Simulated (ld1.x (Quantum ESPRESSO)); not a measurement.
## An all-electron radial function and its pseudo partner (americium)

Columns: radius, all-electron u(r) and pseudo u(r) of the 5f shell (level -3.38 eV) of americium in the configuration [Rn] 5f7 6d0 7s1.5 7p0.5; PBEsol, scalar-relativistic, TM scheme, ld1.x (Quantum ESPRESSO) 7.5.

```
r (bohr)  all-electron   pseudo
   0.224        0.4636  -0.0393
   0.448       -0.1362  -0.3589
   0.672       -0.7235  -0.7641
   0.896       -0.9140  -0.9163
   1.120       -0.8875  -0.8875
   1.344       -0.7849  -0.7849
   1.568       -0.6681  -0.6681
   1.792       -0.5598  -0.5598
   2.016       -0.4666  -0.4666
   2.240       -0.3887  -0.3887
   2.464       -0.3247  -0.3247
   2.688       -0.2722  -0.2722
   2.912       -0.2294  -0.2294
   3.136       -0.1943  -0.1943
   3.360       -0.1654  -0.1654
   3.584       -0.1416  -0.1416
   3.808       -0.1217  -0.1217
   4.032       -0.1050  -0.1050
   4.256       -0.0909  -0.0909
   4.480       -0.0789  -0.0789
   4.704       -0.0687  -0.0687
   4.928       -0.0599  -0.0599
   5.152       -0.0523  -0.0523
   5.376       -0.0457  -0.0457
   5.600       -0.0400  -0.0400
   5.824       -0.0351  -0.0351
```

Task: How many radial nodes do the two functions have?

Result: The all-electron 5f function has n − l − 1 = 1; the pseudo-wave has 0, since the states of the same l below it are removed with the core.

Task: At about which radius was the pseudo-wave matched?

Result: 1.10 bohr, where the columns begin to agree (steps of 0.22 bohr).

Task: Where does each function peak?

Result: Outermost all-electron maximum near 0.90 bohr, pseudo maximum near 0.90 bohr (to the table’s step).

Task: Is the pseudo-wave norm-conserving?

Result: Yes: the TM scheme keeps the norm inside the radius equal to the all-electron one, which fixes the energy derivative of the logarithmic derivative at the level.

The calculation behind this took 2 s (wall time) on one thread (processor not recorded).
